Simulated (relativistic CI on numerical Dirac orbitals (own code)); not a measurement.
## One change at a time: Fl LXVII

Base calculation: Dirac-Coulomb-Breit CI, separate exchange-only KLI orbitals for each configuration, model QED (radiative potential, 1s self-energy scaled to tabulated hydrogen-like ionisation energies up to Z = 110 and extrapolated), unscaled Slater integrals.

Configurations in the expansion (outside the closed core [Ar] 3d10): 4s²4p⁶4d¹⁰4f², 4s²4p⁶4d⁹4f³, 4s²4p⁶4d¹⁰4f5s, 4s²4p⁵4d¹⁰4f³, 4s²4p⁶4d¹⁰5s², 4s²4p⁶4d¹⁰4f5p, 4s²4p⁶4d⁹4f²5s, 4s4p⁶4d¹⁰4f³, 4s²4p⁶4d¹⁰5s5p, 4s²4p⁶4d¹⁰4f5d, 4s²4p⁶4d⁹4f5s², 4s²4p⁶4d⁹4f²5p, 4s²4p⁶4d¹⁰5s5d, 4s²4p⁶4d¹⁰5p², 4s²4p⁶4d¹⁰4f5f, 4s²4p⁶4d⁹4f5s5p. Levels of other configurations are missing.

Variants: (1) P86 correlation estimate; (2) Breit term removed; (3) only the first configuration. Shifts of the energy above 4s²4p⁶4d¹⁰4f² ³H4, in eV, for the lowest level and the first level of each name with at least 55 % of one term (blank where a level changes its place among those of its configuration and J or its character, or is not in the variant):

| Level | Base | Δ(1) | Δ(2) | Δ(3) |
| --- | --- | --- | --- | --- |
| 4s²4p⁶4d¹⁰4f² ³H4 | 0.000 | 0.000 | 0.000 | 0.000 |
| 4s²4p⁶4d¹⁰4f² ³F2 | 7.020 | 0.000 | -0.461 | +0.254 |
| 4s²4p⁶4d¹⁰4f² ³P0 | 25.323 | 0.000 | -1.020 | +0.442 |
| 4s²4p⁶4d¹⁰4f² ³H5 | 49.481 | 0.000 | +1.457 | +0.001 |
| 4s²4p⁶4d¹⁰4f² ³F3 | 53.500 | 0.000 | +0.977 | +0.148 |
| 4s²4p⁶4d¹⁰4f² ¹I6 | 61.639 | 0.000 | +2.032 | +0.209 |
| 4s²4p⁶4d¹⁰4f² ³P1 | 67.312 | 0.000 | +0.343 | +0.510 |
| 4s²4p⁶4d¹⁰4f² ³H6 | 102.874 | 0.000 | +2.974 | +0.065 |
| 4s²4p⁶4d¹⁰4f² ³F4 | 104.156 | 0.000 | +2.521 | +0.071 |
| 4s²4p⁶4d¹⁰4f² ¹S0 | 132.101 | 0.000 | +1.350 | +0.308 |
| 4s²4p⁶4d⁹4f³ ⁵G°2 | 406.747 | +0.236 | +0.989 |  |

At this charge energies of transitions that change n are usually good to better than 1 %, and those within a shell (Δn = 0) to a few per cent.

Ionisation energy from the two ground configurations alone: base 4508.46 eV; P86 correlation estimate 4510.74 eV; Breit term removed 4510.79 eV.

LS names give the leading component of a level, which can be under half, so a name can repeat, a term be missing and a line seem to break the LS rules.

Cost: 4 timed runs behind this took 0.07 to 1.7 s of wall time each, on one thread (processor not recorded).
